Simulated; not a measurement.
Input (CCSD(T)/aug-cc-pVDZ):

Input:
```yaml
crystal:
  periodic: [false, false, false]
  atoms:
    - {symbol: C, position_ang: [-1.70031984, 0.25222411, 0.24847384]}
    - {symbol: C, position_ang: [-1.26453226, -1.17680882, -0.18531255]}
    - {symbol: C, position_ang: [0.25015884, -1.09699699, -0.46726680]}
    - {symbol: C, position_ang: [0.68531337, 0.10004948, 0.36856753]}
    - {symbol: C, position_ang: [-0.42908947, 1.12353790, 0.19270109]}
    - {symbol: N, position_ang: [2.03423213, 0.64656321, -0.08306644]}
    - {symbol: H, position_ang: [-2.10054526, 0.23730666, 1.26112083]}
    - {symbol: H, position_ang: [-2.47745279, 0.66087832, -0.39310513]}
    - {symbol: H, position_ang: [-1.46169412, -1.89339598, 0.61046323]}
    - {symbol: H, position_ang: [-1.80237993, -1.52407396, -1.06435519]}
    - {symbol: H, position_ang: [0.42626519, -0.88036808, -1.52628624]}
    - {symbol: H, position_ang: [0.78363201, -2.01477705, -0.22083538]}
    - {symbol: H, position_ang: [0.82389671, -0.16868510, 1.41653058]}
    - {symbol: H, position_ang: [-0.41478802, 1.91413178, 0.94267504]}
    - {symbol: H, position_ang: [-0.33562716, 1.59288014, -0.79245575]}
    - {symbol: H, position_ang: [2.30759677, 1.46760651, 0.46213993]}
    - {symbol: H, position_ang: [2.77284886, -0.05485807, 0.00940482]}
    - {symbol: H, position_ang: [1.98943911, 0.92537806, -1.06681013]}
basis:
  gaussian:
    orbitals: aug-cc-pVDZ
total_charge: 1
magnetization: {spin_polarized: false}
correlation: {method: ccsd_t, electrons: outside_noble_gas}
output: {forces: true}
```

Output:

```
Functional definition: HF
integrals: 1.86 GiB planned
2426 factors; integrals over basis functions are off by at most 6.3e-4 eV
1.21 GiB of device memory are held for the factors and their scratch space
mean field: 1.59 GiB planned
mean field evaluation 1: about -6809.0573 eV, gradient 6.2e1 eV
mean field evaluation 2: about -6809.0662 eV, gradient 6.2e1 eV
mean field evaluation 4: about -6818.9381 eV, gradient 5.2e0 eV
mean field evaluation 8: about -6819.0417 eV, gradient 7.7e-2 eV
mean field evaluation 16: about -6819.0242 eV, gradient 1.3e0 eV
mean field -6819.04176304 eV, -250.5951626792 hartree, gradient 3.0e-6 eV, S^2 0.000000; 0 other end points of the search recorded, 0 dependent functions left out
6 core orbitals not correlated
reference -6819.04176304 eV, -250.5951626792 hartree; 18, 18 occupied and 222, 222 virtual orbitals, 2426 factors
densities: 13.21 GiB planned
second order -24.68974077 eV of doubles, -0.00000000 eV of singles
coupled cluster: 12.30 GiB planned
cycle   1  -25.88879691 eV  change    -1.2e0 eV  update   9.7e-2
cycle   2  -26.53359092 eV  change   -6.4e-1 eV  update   2.7e-2
cycle   3  -26.62979477 eV  change   -9.6e-2 eV  update   1.0e-2
cycle   4  -26.63018487 eV  change   -3.9e-4 eV  update   2.4e-3
cycle   5  -26.63135810 eV  change   -1.2e-3 eV  update   7.5e-4
cycle   6  -26.63163053 eV  change   -2.7e-4 eV  update   1.9e-4
cycle   7  -26.63160008 eV  change    3.0e-5 eV  update   6.2e-5
cycle   8  -26.63160217 eV  change   -2.1e-6 eV  update   1.7e-5
cycle   9  -26.63160482 eV  change   -2.6e-6 eV  update   6.4e-6
perturbative correction -0.90398385 eV, -0.0332207937 hartree
the calculation of the forces begins
1.21 GiB of device memory are held for the factors and their scratch space
Total energy: -6846.57735171 eV, -251.6070768985 hartree
Atom 0 at    -1.700320     0.252224     0.248474 Å, force     0.030875    -0.044901    -0.019591 eV/Å
Atom 1 at    -1.264532    -1.176809    -0.185313 Å, force     0.001206     0.057461     0.011562 eV/Å
Atom 2 at     0.250159    -1.096997    -0.467267 Å, force    -0.003051    -0.045444    -0.037981 eV/Å
Atom 3 at     0.685313     0.100049     0.368568 Å, force     0.212373     0.070066    -0.017217 eV/Å
Atom 4 at    -0.429089     1.123538     0.192701 Å, force    -0.031091     0.050523    -0.010908 eV/Å
Atom 5 at     2.034232     0.646563    -0.083066 Å, force    -0.146412    -0.053710     0.030200 eV/Å
Atom 6 at    -2.100545     0.237307     1.261121 Å, force    -0.162032    -0.008078     0.470609 eV/Å
Atom 7 at    -2.477453     0.660878    -0.393105 Å, force    -0.344040     0.185821    -0.305491 eV/Å
Atom 8 at    -1.461694    -1.893396     0.610463 Å, force    -0.072219    -0.320271     0.374387 eV/Å
Atom 9 at    -1.802380    -1.524074    -1.064355 Å, force    -0.238575    -0.145713    -0.409939 eV/Å
Atom 10 at     0.426265    -0.880368    -1.526286 Å, force     0.077166     0.130547    -0.461004 eV/Å
Atom 11 at     0.783632    -2.014777    -0.220835 Å, force     0.249961    -0.404525     0.120579 eV/Å
Atom 12 at     0.823897    -0.168685     1.416531 Å, force     0.057584    -0.120537     0.465294 eV/Å
Atom 13 at    -0.414788     1.914132     0.942675 Å, force     0.020833     0.350053     0.343048 eV/Å
Atom 14 at    -0.335627     1.592880    -0.792456 Å, force     0.059521     0.179054    -0.446863 eV/Å
Atom 15 at     2.307597     1.467607     0.462140 Å, force     0.086240     0.226425     0.149749 eV/Å
Atom 16 at     2.772849    -0.054858     0.009405 Å, force     0.212680    -0.187497     0.026654 eV/Å
Atom 17 at     1.989439     0.925378    -1.066810 Å, force    -0.011019     0.080727    -0.283088 eV/Å
Dipole moment:     1.350665     0.424528    -0.038616 e Å
```
